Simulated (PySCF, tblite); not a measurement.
Isomers of C7H8N (doublet state), one GFN2-xTB conformer each. Single-point energies are computed at B3LYP/pcH-1 (PySCF, gas phase, no added dispersion term), electronic only. GFN2-xTB treats the open shell by occupation alone, and not every SCF solution was tested for stability.

```csv
SMILES,GFN2-xTB relative energy (kJ/mol)
C=C(/C=[C]\C#N)CC,228.2
C=C[CH]n1cccc1,0.0
N#C[C@@H]1[CH]C=CCC1,69.5
[CH2]/C=C\n1cccc1,13.7
C#C[C@@H]1C[C]=NCC1,218.5
C#C[C@@H]1[C]=CCN1C,335.0
[H]/N=C/[C@H](C)C#C[C]=C,322.4
```

Conformers: `[CH2:1]=[C:2](/[CH:3]=[C:4]\[C:5]#[N:6])[CH2:7][CH3:8]` (doublet state) with C1–C2–C3–C4 179°, C1–C2–C7–C8 102°; `[CH2:1]=[CH:2][CH:3][n:4]1[cH:5][cH:6][cH:7][cH:8]1` (doublet state) with C1–C2–C3–N4 180°, C2–C3–N4–C5 0°; `[N:1]#[C:2][C@@H:3]1[CH:4][CH:5]=[CH:6][CH2:7][CH2:8]1` (doublet state) with C2–C3–C4–C5 -93°, C3–C4–C5–C6 0°, C5–C6–C7–C8 -26°, C6–C7–C8–C3 52°; `[CH2:1]/[CH:2]=[CH:3]\[n:4]1[cH:5][cH:6][cH:7][cH:8]1` (doublet state) with H–C1–C2–C3 -3° and -179°, C2–C3–N4–C5 162°; `[CH:1]#[C:2][C@@H:3]1[CH2:4][C:5]=[N:6][CH2:7][CH2:8]1` (doublet state) with C2–C3–C4–C5 -165°, C3–C4–C5–N6 14°, C5–N6–C7–C8 15°, N6–C7–C8–C3 -45°; `[H]/[N:8]=[CH:7]/[C@@H:5]([C:4]#[C:3][C:2]=[CH2:1])[CH3:6]` (doublet state) with C4–C5–C7–N8 109°.

Q: What does B3LYP/pcH-1 give for the same structures?

A: 
| SMILES | B3LYP/pcH-1 E (Eh) | B3LYP/pcH-1 (kJ/mol) | GFN2-xTB (kJ/mol) | point group |
| --- | --- | --- | --- | --- |
| N#C[C@@H]1[CH]C=CCC1 | -326.26947 | 0.0 | 69.5 | C1 |
| C=C[CH]n1cccc1 | -326.26413 | 14.0 | 0.0 | Cs |
| [CH2]/C=C\n1cccc1 | -326.26042 | 23.8 | 13.7 | C1 |
| C=C(/C=[C]\C#N)CC | -326.22141 | 126.2 | 228.2 | C1 |
| C#C[C@@H]1C[C]=NCC1 | -326.18496 | 221.9 | 218.5 | C1 |
| [H]/N=C/[C@H](C)C#C[C]=C | -326.17562 | 246.4 | 322.4 | C1 |
| C#C[C@@H]1[C]=CCN1C | -326.12905 | 368.7 | 335.0 | C1 |

GFN2-xTB puts C=C[CH]n1cccc1 lowest instead; measured from each level's own lowest isomer, the values differ by up to 102.0 kJ/mol (C=C(/C=[C]\C#N)CC: 228.2 against 126.2). Neighbours under 21 kJ/mol apart (N#C[C@@H]1[CH]C=CCC1 and C=C[CH]n1cccc1; C=C[CH]n1cccc1 and [CH2]/C=C\n1cccc1) can change places with a better method, another conformer or zero-point energy.

Q: What happens when harmonic zero-point energies from GFN2-xTB frequencies are added?

A: 
```tsv
SMILES	ZPE (kJ/mol)	electronic (kJ/mol)	with ZPE (kJ/mol)
N#C[C@@H]1[CH]C=CCC1	337.1	0.0	0.0
C=C[CH]n1cccc1	334.3	14.0	11.3
[CH2]/C=C\n1cccc1	335.0	23.8	21.7
C=C(/C=[C]\C#N)CC	327.3	126.2	116.4
C#C[C@@H]1C[C]=NCC1	334.7	221.9	219.5
[H]/N=C/[C@H](C)C#C[C]=C	319.3	246.4	228.6
C#C[C@@H]1[C]=CCN1C	328.5	368.7	360.1
```

The zero-point energies span 17.8 kJ/mol. The order is unchanged.

Q: As an exercise, what shares would exp(−E/RT) give at 1000 K from these electronic energies alone (no entropy, no degeneracies)?

A: RT = 8.314 kJ/mol: N#C[C@@H]1[CH]C=CCC1 80.5 %, C=C[CH]n1cccc1 14.9 %, [CH2]/C=C\n1cccc1 4.6 %, C=C(/C=[C]\C#N)CC under 0.1 %, C#C[C@@H]1C[C]=NCC1 under 0.1 %, [H]/N=C/[C@H](C)C#C[C]=C under 0.1 %, C#C[C@@H]1[C]=CCN1C under 0.1 %.

Wall-clock times with 16 atoms in the input: PySCF (7 runs), 60 s to 1.9 min each. They ran on one thread of various AMD EPYC and Arm Neoverse processors. The hosts were shared, so the times are rough.
